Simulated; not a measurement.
The numbers below are computed, except where a source is named.
Q: All-electron atom: Th III in [Rn] 5f1 6d1 (the NIST ground configuration). Code: a radial shooting solver on a logarithmic mesh with Libxc functionals. Model: scalar-relativistic Kohn-Sham, PBE, spin-polarised, spherical densities, finite nucleus; open shells are filled with parallel spins first (spin-orbit coupling, left out, can overturn this in heavy ions); Fermi nuclear charge, rms radius 5.7848 fm. Some entries of the table are withheld. Estimate them.

orbital,occ.,eigenvalue (eV),<1/r> (bohr^-1),r(max) (bohr)
1s down,1,-109918.9,117.9,0.008453
1s up,1,-109918.9,117.9,0.008453
2s up,1,-20392.31,27.78,0.04996
2s down,1,-20392.30,27.78,0.04996
2p up,3,-17079.41,23.49,0.04243
2p down,3,-17079.40,23.49,0.04243
3s up,1,-5117.455,10.26,0.1412
3s down,1,-5117.384,10.26,0.1412
3p up,3,-4191.850,9.045,0.1434
3p down,3,-4191.776,9.045,0.1434
3d up,5,-3358.524,8.413,0.1171
3d down,5,-3358.461,8.413,0.1171
4s up,1,-1292.816,4.469,0.3150
4s down,1,-1292.760,4.468,0.3150
4p up,3,-989.9927,3.953,0.3356
4p down,3,-989.9455,3.953,0.3356
4d up,5,-674.9789,3.570,0.3390
4d down,5,-674.9269,3.570,0.3390
4f up,7,-337.7004,3.221,0.2963
4f down,7,-337.6230,3.221,0.2963
5s up,1,-291.2959,1.992,0.6601
5s down,1,-291.0228,1.993,0.6600
5p up,3,-199.1513,1.722,0.7330
5p down,3,-198.7890,1.723,0.7327
5d up,5,-99.7806,1.415,0.8353
5d down,5,-99.3033,1.416,0.8348
6s up,1,-56.2196,0.8446,1.423
6s down,1,-55.4318,0.8468,1.421
6p up,3,-34.3733,0.6768,1.699
6p down,3,-33.4573,0.6792,1.694
6d up,1,(1),(2),2.399
5f up,1,-14.0471,(3),1.174
5f down,0,-13.2622,(4),1.168
6d down,0,(5),(6),2.399

A: 
(1) 6d up eigenvalue (eV): -14.1506
(2) 6d up <1/r> (bohr^-1): 0.4429
(3) 5f up <1/r> (bohr^-1): 0.8115
(4) 5f down <1/r> (bohr^-1): 0.8183
(5) 6d down eigenvalue (eV): -13.1784
(6) 6d down <1/r> (bohr^-1): 0.4415

Time and hardware: the run behind this took 1.9 s of wall time on one thread (processor not recorded).
